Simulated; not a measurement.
# cubic cage (HSiO1.5)7(vinylSiO1.5) (charge 0, multiplicity 1)

These are PBE0-D3(BJ)/def2-SVP // PBE-D3(BJ)/def2-SVP run with values and carry that method's errors.

| Quantity | Value |
|---|---|
| HOMO | -8.22 eV |
| dipole moment | 1.14 D |
| LUMO | -0.61 eV |
| HOMO–LUMO gap | 7.61 eV |
| total energy | -3298.6182 Ha |

Bond lengths (Å): Si1–O9 1.665, Si1–O10 1.665, Si1–O11 1.665, Si1–C28 1.847, Si2–O9 1.657, Si2–O12 1.661, Si2–O13 1.661, Si2–H21 1.480, Si3–O12 1.660, Si3–O14 1.661, Si3–O15 1.661, Si3–H22 1.480, Si4–O10 1.659, Si4–O14 1.661, Si4–O16 1.661, Si4–H23 1.481, Si5–O11 1.658, Si5–O17 1.661, Si5–O18 1.661, Si5–H24 1.480, Si6–O13 1.660, Si6–O17 1.660, Si6–O19 1.661, Si6–H25 1.480, Si7–O15 1.661, Si7–O19 1.660, Si7–O20 1.661, Si7–H26 1.480, Si8–O16 1.661, Si8–O18 1.660, Si8–O20 1.661, Si8–H27 1.480, C28–C29 1.348, C28–H30 1.105, C29–H31 1.103, C29–H32 1.104. Angles (°): O9–Si1–O10 109.6, O9–Si1–O11 108.4, O9–Si1–C28 110.1, O10–Si1–O11 109.6, O10–Si1–C28 108.9, O11–Si1–C28 110.2, O9–Si2–O12 109.9, O9–Si2–O13 110.0, O9–Si2–H21 109.3, O12–Si2–O13 109.7, O12–Si2–H21 109.0, O13–Si2–H21 109.0, O12–Si3–O14 109.9, O12–Si3–O15 109.9, O12–Si3–H22 109.1, O14–Si3–O15 109.8, O14–Si3–H22 109.0, O15–Si3–H22 109.1, O10–Si4–O14 110.0, O10–Si4–O16 110.0, O10–Si4–H23 109.0, O14–Si4–O16 109.8, O14–Si4–H23 109.0, O16–Si4–H23 109.0, O11–Si5–O17 110.0, O11–Si5–O18 109.9, O11–Si5–H24 109.3, O17–Si5–O18 109.7, O17–Si5–H24 109.0, O18–Si5–H24 109.0, O13–Si6–O17 110.0, O13–Si6–O19 109.8, O13–Si6–H25 109.1, O17–Si6–O19 109.8, O17–Si6–H25 109.1, O19–Si6–H25 109.1, O15–Si7–O19 109.9, O15–Si7–O20 109.8, O15–Si7–H26 109.1, O19–Si7–O20 109.9, O19–Si7–H26 109.1, O20–Si7–H26 109.1, O16–Si8–O18 109.9, O16–Si8–O20 109.8, O16–Si8–H27 109.1, O18–Si8–O20 109.9, O18–Si8–H27 109.1, O20–Si8–H27 109.1, Si1–O9–Si2 148.7, Si1–O10–Si4 147.8, Si1–O11–Si5 148.6, Si2–O12–Si3 147.6, Si2–O13–Si6 147.4, Si3–O14–Si4 147.6, Si3–O15–Si7 147.7, Si4–O16–Si8 147.7, Si5–O17–Si6 147.4, Si5–O18–Si8 147.6, Si6–O19–Si7 147.7, Si7–O20–Si8 147.6, Si1–C28–C29 122.5, Si1–C28–H30 118.4, C29–C28–H30 119.1, C28–C29–H31 121.2, C28–C29–H32 122.2, H31–C29–H32 116.6.
